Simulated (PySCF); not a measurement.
Cr(O)2(OH)2 (CrH2O4), SMILES [O]=[Cr]([OH])([OH])=[O], multiplicity 1. Heavy atoms are numbered as in [Cr:1](=[O:2])(=[O:3])([OH:4])[OH:6]. Hydrogens are named by the atom that carries them.

The structure is a stationary point at B3LYP-D3(BJ)/def2-SVP. A frequency run showed that this geometry is not a minimum. The spin state was assumed, not searched. One conformer was computed; it need not be the lowest.

Level of theory: PySCF with PBE/def2-TZVP.

ESP charges are fitted to the potential on shells at 1.4 to 2.0 van der Waals radii. Atomic charges (e), one atom of each kind:

```tsv
atom	ESP fit	Mulliken	Löwdin	meta-Löwdin	IAO
Cr1	0.90	1.27	0.25	1.31	1.42
O2	-0.33	-0.40	-0.13	-0.38	-0.42
O4 (OH)	-0.53	-0.57	-0.18	-0.64	-0.68
H on O4	0.41	0.33	0.19	0.37	0.39
```
